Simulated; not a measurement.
`BC([SiH3])BCl` and `B[CH]([SiH3])[ZnH]` differ in one atom or group.

PBE0-D4/def2-TZVP geometries, multiplicity 1. Each molecule was computed in one conformer, which needn't be the lowest.

Scalar relativity is left out up to krypton.

```
                                          property  `BC([SiH3])BCl`
             HOMO energy (ωB97M-V/def2-TZVPP) / eV           -10.78
               LUMO energy (B3LYP/def2-TZVPP) / eV            -1.48
                LUMO energy (PBE0/def2-TZVPP) / eV            -1.31
size of the dipole moment (ωB97M-V/def2-TZVPP) / D             1.33
                 HOMO energy (PBE/def2-TZVPP) / eV            -7.14
               HOMO–LUMO gap (PBE/def2-TZVPP) / eV             4.85
```

Give the same properties after the change, and the shifts. (An estimate is asked.)

The calculation gave: 
```csv
property,`B[CH]([SiH3])[ZnH]`,shift
HOMO energy (ωB97M-V/def2-TZVPP) / eV,-10.10,0.68
LUMO energy (B3LYP/def2-TZVPP) / eV,-1.87,-0.39
LUMO energy (PBE0/def2-TZVPP) / eV,-1.66,-0.35
size of the dipole moment (ωB97M-V/def2-TZVPP) / D,1.26,-0.07
HOMO energy (PBE/def2-TZVPP) / eV,-6.88,0.26
HOMO–LUMO gap (PBE/def2-TZVPP) / eV,4.37,-0.48
```

With PBE0 the HOMO rises by 0.53 eV and the LUMO falls by 0.35 eV, so the gap narrows by about 0.88 eV. PBE moves the HOMO by 0.26 eV and ωB97M-V by 0.68 eV. Dipoles are sizes alone; their direction can turn.

B3LYP here is the variant with VWN-RPA as its local correlation; programs differ in this.

Positive LUMOs are unbound, so they and the gaps depend on the basis.

Wall-clock times of runs on species here (11 to 12 atoms): PBE0-D4/def2-TZVPP single point (2 runs), 3.4 to 4.6 s each; wB97M-V/def2-TZVPP single point (2 runs), 12 to 16 s each; PBE0-D4/def2-TZVP relaxation (2 runs), 39 to 48 s each. They ran on 4 threads of Arm Neoverse V1 or Arm Neoverse V2. The hosts were shared, so the times are rough. The program was a development build.
